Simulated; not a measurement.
Results of a calculation; reference values are marked as such.
Problem. The mean radii <r> (bohr) of the occupied orbitals of an atom or ion are listed with their occupations. Code: a radial shooting solver on a logarithmic mesh with Libxc functionals. Model: scalar-relativistic Kohn-Sham, LB94 model potential, spin-polarised, spherical densities, finite nucleus; Fermi nuclear charge, rms radius of each element as measured or else 0.836 A^(1/3) + 0.57 fm.

orbital  occ.      <r>
1s down     1  0.01552
1s up       1  0.01552
2s up       1  0.06506
2s down     1  0.06503
2p up       3  0.05929
2p down     3  0.05926
3s up       1   0.1635
3s down     1   0.1636
3p up       3   0.1641
3p down     3   0.1643
3d up       5   0.1471
3d down     2   0.1471

Name the element and its charge. Open shells, if any, are filled with parallel spins first.

Solution. Z = 84, polonium, charge +59: Po59+ in [Ar] 3d7. The 1s radius gives Z: for a bare nucleus <r> = (2 gamma + 1)/(2Z) with gamma = sqrt(1 - (Z/c)^2), 0.01536 bohr for Z = 84, and screening makes it slightly larger (0.01552 here). The occupations add up to 25, and the charge is Z minus that.

The calculation behind this took 0.11 s of wall time on one thread (processor not recorded).
